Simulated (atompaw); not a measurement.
**Cutoff test, curium, PAW (atompaw)**

curium, PAW, made with atompaw 4.2.0.5 (PBEsol, scalar-relativistic). Core [Rn] 5f7, reference 6d1 7s2 7p0. Waves: 7s (bound): rc 3.00 bohr; 7s channel at 1.6 Ry: rc 3.00 bohr; 7p (bound, empty): rc 3.00 bohr; 7p channel at 1.1 Ry: rc 3.00 bohr; 6d (bound): rc 3.00 bohr; 6d channel at 4.5 Ry: rc 3.00 bohr. Local part: bessel scheme, radius 2.90 bohr. Core correction: smooth core density matched at 2.25 bohr. Augmentation charge: sinc compensation charge, radius 2.55 bohr; PAW radius 3.00 bohr; waves and projectors: custom polynom2 7 10 vanderbiltortho.

The pseudo-atom Hamiltonian at the reference potential is diagonalised in spherical Bessel functions j_l(qr) that vanish at 20 bohr, with q² up to the cutoff. All-electron valence levels (Ry): 7s -0.3350, 7p -0.0796, 6d -0.1493.

How do the lowest levels (Ry) of each channel move with the cutoff, and are there ghosts?

```json
{"cutoff (Ry)": "8", "s #1": "-0.3348", "p #1": "-1.3039", "p #2": "-0.0787", "d #1": "-0.1359", "f #1": "0.0977", "f #2": "0.2106", "Σ f·Δε (mRy)": "14.0"}
{"cutoff (Ry)": "10", "s #1": "-0.3348", "p #1": "-1.3071", "p #2": "-0.0792", "d #1": "-0.1438", "f #1": "0.0977", "f #2": "0.2106", "Σ f·Δε (mRy)": "5.9"}
{"cutoff (Ry)": "15", "s #1": "-0.3349", "p #1": "-1.3143", "p #2": "-0.0793", "d #1": "-0.1471", "f #1": "0.0977", "f #2": "0.2106", "Σ f·Δε (mRy)": "2.4"}
{"cutoff (Ry)": "18", "s #1": "-0.3350", "p #1": "-1.3156", "p #2": "-0.0794", "d #1": "-0.1480", "f #1": "0.0977", "f #2": "0.2106", "Σ f·Δε (mRy)": "1.5"}
{"cutoff (Ry)": "25", "s #1": "-0.3350", "p #1": "-1.3163", "p #2": "-0.0795", "d #1": "-0.1489", "f #1": "0.0977", "f #2": "0.2106", "Σ f·Δε (mRy)": "0.5"}
{"cutoff (Ry)": "30", "s #1": "-0.3350", "p #1": "-1.3167", "p #2": "-0.0795", "d #1": "-0.1490", "f #1": "0.0977", "f #2": "0.2106", "Σ f·Δε (mRy)": "0.4"}
{"cutoff (Ry)": "400", "s #1": "-0.3350", "p #1": "-1.3170", "p #2": "-0.0795", "d #1": "-0.1493", "f #1": "0.0977", "f #2": "0.2106", "Σ f·Δε (mRy)": "0.0"}
```

Result: ghost state, extra bound levels that the all-electron valence spectrum of the same l lacks: p at -17.9 eV (a true bound ghost makes a file unfit for plane-wave use); 10 mRy is reached at 10 Ry and 1 mRy at 21 Ry.

Cost: the atompaw run behind this took 15 s on one thread (processor not recorded).
